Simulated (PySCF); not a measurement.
U⁸⁰⁺: ionisation energy

U⁸⁰⁺ [Ne] 3s2 → U⁸¹⁺ [Ne] 3s1 [3s1/2^1, M_J = 1/2], as a difference of total energies. Calculation: PySCF 2.14, in an even-tempered Gaussian basis (17 s from 33 bohr⁻², ratio 2.4; 15 p from 43 bohr⁻², ratio 2.4; 4 d from 140 bohr⁻², ratio 2.6; 4 f from 210 bohr⁻², ratio 2.6); the two-component X2C-1e Hamiltonian. Correlated levels: 1s2 frozen; the 50 highest virtual spinors dropped. "Screened" scales the spin-orbit matrix elements by Boettger's factors to mimic the two-electron term; Breit and QED terms are absent.

| method | ionisation energy (eV) |
| --- | --- |
| GHF (spin-free) | 12003.2 |
| GMP2 (spin-free) | 12006.3 |
| GHF (screened spin-orbit) | 12000.6 |
| GMP2 (screened spin-orbit) | 12004.6 |

Q: How much does correlation contribute at GMP2 (screened spin-orbit)?

A: 12004.6 − (12000.6) = 4.0 eV, measured against GHF (screened spin-orbit).

Breit and QED terms and the two-electron picture change are absent.

For comparison: 11990 ± 150 eV (theoretical estimate listed by NIST; NIST Atomic Spectra Database, ionization energies).
